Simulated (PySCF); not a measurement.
Dipole moment (D) of eight compounds of closed-shell metals: PBE beside r2SCAN, computed with PySCF for isolated molecules in the bases named; differences from unrounded values. The eight are the first of their class met in an unordered collection, after screening for sound electronic states; none was chosen by its value, except that the dipole had to exceed 0.05 D. Each molecule has one DFT geometry for both levels.

```tsv
molecule	basis	r2SCAN	PBE	difference
C3H8OZn, SMILES [Zn]([OH])[CH](C)C	def2-TZVP	1.97	1.92	-0.05
Ga(Cl)(Me)(OH) (CH₄ClGaO), SMILES [Cl][Ga]([CH3])[OH]	def2-TZVP	1.40	1.36	-0.04
Al(F)(Cl)2(OH2) (AlCl₂FH₂O), SMILES O.[F][Al]([Cl])[Cl] (of its parts, which are bonded in the computed structure), neutral, multiplicity 1	def2-TZVP	5.08	4.95	-0.13
Al(H)3(HNMe2) (C2H10AlN), SMILES CNC.[AlH3] (of its parts, which are bonded in the computed structure), neutral, multiplicity 1	def2-TZVP	5.32	5.22	-0.10
Ga(F)3(NH3) (F3GaH3N), SMILES N.[F][Ga]([F])[F] (of its parts, which are bonded in the computed structure), neutral, multiplicity 1	def2-TZVP	6.46	6.36	-0.10
C2H8AlFSi, SMILES [CH3][Al]([CH3])[SiH2]F	def2-TZVP	2.22	2.19	-0.03
Ga(Cl)3(SH2) (Cl3GaH2S), SMILES S.[Cl][Ga]([Cl])[Cl] (of its parts, which are bonded in the computed structure), neutral, multiplicity 1	def2-TZVP	4.68	4.55	-0.13
CH5GaO3, SMILES C[O][Ga]([OH])[OH]	def2-TZVP	0.25	0.24	-0.01
```

PBE lies below r2SCAN in 8 and above it in 0 of the eight; the mean signed difference is -0.07 and the largest -0.13 D.
